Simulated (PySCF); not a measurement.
Compound: C₅H₉O₂Si (doublet state).
Numbering: `[CH2:1]=[CH:2][C@@:3]1([CH3:4])[CH:5][O:6][SiH2:7][O:8]1` (hydrogens: H9, H10 on C1; H11 on C2; H12, H13, H14 on C4; H15 on C5; H16, H17 on Si7)

Cartesian coordinates in Å at the GFN2-xTB level; atoms count from 1:
```xyz
17
C5H9O2Si angstrom
C     -0.7611    1.4695   -1.5241
C     -0.7103    0.1804   -1.2372
C     -0.2358   -0.3926    0.0760
C     -1.2060   -1.4561    0.6002
C      1.1397   -0.9347   -0.1927
O      2.1193   -0.2024    0.3713
Si     1.4841    0.9586    1.3738
O     -0.0763    0.6109    1.0581
H     -1.0583    1.8205   -2.4976
H     -0.5210    2.2175   -0.7882
H     -0.9586   -0.5714   -1.9732
H     -1.3036   -2.2592   -0.1245
H     -0.8267   -1.8600    1.5352
H     -2.1791   -1.0045    0.7763
H      1.3981   -1.4771   -1.0839
H      1.8932    2.2560    0.8612
H      1.7956    0.6567    2.7596
```

The hyperfine couplings belong to this conformer and change with its torsions.

Computed with UKS B3LYP, pcH-1 on C H O Si, non-relativistic, mean-field spin-orbit, GIAO (PySCF). Geometry: GFN2-xTB, one conformer, isolated molecule. A GFN2-xTB geometry isn't a minimum of the functional, and hyperfine couplings can be far from their values at a DFT geometry. No stability test was run, so a lower SCF solution isn't excluded.

Task: The isotropic 13C couplings are +148.4, +47.6, +39.0, -16.6, +6.7 MHz. Assign them to C1; C2; C3; C4; C5.

Result: 
| site | a_iso (MHz) | ρ(0) (bohr⁻³) | position | distance from C5 (Å) | spin population | largest \|T\| (MHz) |
| --- | --- | --- | --- | --- | --- | --- |
| C1 | +6.7 | +0.0060 | 3 bonds from C5 | 3.34 | +0.08 | 11.7 |
| C2 | +39.0 | +0.0347 | 2 bonds from C5 | 2.40 | -0.01 | 8.6 |
| C3 | -16.6 | -0.0148 | 1 bond from C5 | 1.50 | -0.05 | 2.9 |
| C4 | +47.6 | +0.0423 | 2 bonds from C5 | 2.53 | +0.02 | 5.8 |
| C5 | +148.4 | +0.1320 | largest spin population | 0.00 | +0.87 | 150.0 |

Task: The isotropic 17O couplings are -22.6, +0.8 MHz. Assign them to O6; O8.

Result: 
```json
{"site": "O6", "a_iso (MHz)": "-22.6", "ρ(0) (bohr⁻³)": "+0.0373", "position": "1 bond from C5", "distance from C5 (Å)": "1.35", "spin population": "+0.11", "largest |T| (MHz)": "58.8"}
{"site": "O8", "a_iso (MHz)": "+0.8", "ρ(0) (bohr⁻³)": "-0.0013", "position": "2 bonds from C5", "distance from C5 (Å)": "2.33", "spin population": "0.00", "largest |T| (MHz)": "0.9"}
```

ρ(0) is the spin density at the nucleus and T the dipolar tensor; a_iso includes a spin–orbit part; entries for several nuclei are means. Largest spin populations (Mulliken): C5 (+0.87), O6 (+0.11) and C1 (+0.08). C5 is the only atom above +0.15. The angles at C5 add up to 353.2°, so it is slightly pyramidal.

Nuclei that the bonding pattern makes equivalent are averaged, as if the motion that swaps them (rotation, inversion, ring flip) were fast. The three 1H nuclei of mean +1.2 MHz run from -2.0 to 7.2 MHz in the frozen geometry.

Time and hardware: the PySCF run behind this (17 atoms in its input) needed 93 s of wall time on one thread of Arm Neoverse V2, with a peak memory of 0.96 GiB. The host was shared with other jobs, which can slow a run.
